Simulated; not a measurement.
All-electron atom: Ra4+ in [Hg] 6p4 (the NIST ground configuration). Method: Dirac Kohn-Sham, PBEsol, spin-unpolarised, spherical densities, finite nucleus; open shells fill j = l - 1/2 first; Fermi nuclear charge, rms radius 5.7211 fm; computed with a radial shooting solver on a logarithmic mesh with Libxc functionals.

Radial electron density D(r) = 4 pi r^2 rho(r):

```
   r/bohr * D(r) (the largest magnitude, 167, reaches the edge; | marks zero)
0.0007673 |   *
 0.001032 |     *
 0.001387 |        *
 0.001865 |            *
 0.002507 |                  *
 0.003371 |                        *
 0.004496 |                               *
 0.006044 |                                      *
 0.008126 |                                          *
  0.01093 |                                          *
  0.01469 |                                        *
  0.01975 |                                      *
  0.02655 |                                          *
   0.0357 |                                                   *
    0.048 |                                                      *
  0.06453 |                                               *
  0.08676 |                                            *
   0.1166 |                                                    *
   0.1556 |                                              *
   0.2092 |                               *
   0.2812 |                                   *
   0.3781 |                                *
   0.5083 |                *
   0.6834 |          *
   0.9189 |       *
    1.235 |   *
    1.661 | *
    2.233 |*
    3.002 *
    4.036 *
    5.427 *
```

D(r) has 4 maxima, at r = 0.00961, 0.0450, 0.124, 0.315 bohr, and minima at 0.0193, 0.0795, 0.223 bohr, inside which lie 2.06, 10.97, 30.05 electrons.

Timing: the calculation behind this took 0.21 s on one thread (processor not recorded).
